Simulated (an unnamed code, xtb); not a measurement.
One start relaxed at several levels (xtb for GFN2-xTB, else the unnamed code in def2-TZVP; the unnamed code runs restricted): C2H9NSi2 (intended: SMILES N[C@@H]1C[SiH2][SiH2]1), force-field geometry of the drawing.

```xyz
14

N     -1.1382    -0.3698     1.5809
C      0.1105     0.0157     0.9242
C     -0.0868     1.1491    -0.1108
Si     0.4452     0.2533    -1.6675
Si     0.7313    -1.3525    -0.2012
H     -1.4663     0.4411     2.1538
H     -1.8726    -0.5556     0.8587
H      0.8839     0.2804     1.6774
H      0.5901     2.0047     0.0961
H     -1.1422     1.4862    -0.1922
H      1.7094     0.7706    -2.2116
H     -0.6772     0.0016    -2.5830
H     -0.2344    -2.4506    -0.3560
H      2.1470    -1.6740     0.0312
```
Charge 0, spin multiplicity 1.

Bonds are judged by distance (1.2 times the sum of covalent radii, 1.32 for bridging hydrogen, 1.5 where pieces are held stiffly; atoms across a flat four-ring of two O, N, S or halogen bridges, and doubly bridged s-block atoms, are not joined).

| level | first stationary point | lowering from it (kcal/mol) | final structure | point group | C–C bonds (Å) | C–N bonds (Å) | C–Si bonds (Å) | lowest mode (cm⁻¹) | rough cost (core-s, shared machine) |
|---|---|---|---|---|---|---|---|---|---|
| GFN2-xTB | minimum | 0.0 | same bonds | C1 | 1.559 | 1.449 | 1.921 to 1.939 | 70 | - |
| PBE | minimum | 0.0 | same bonds | C1 | 1.570 | 1.457 | 1.920 to 1.932 | 117 | 700 |
| PBE0 | minimum | 0.0 | same bonds | C1 | 1.559 | 1.446 | 1.907 to 1.917 | 121 | 1000 |
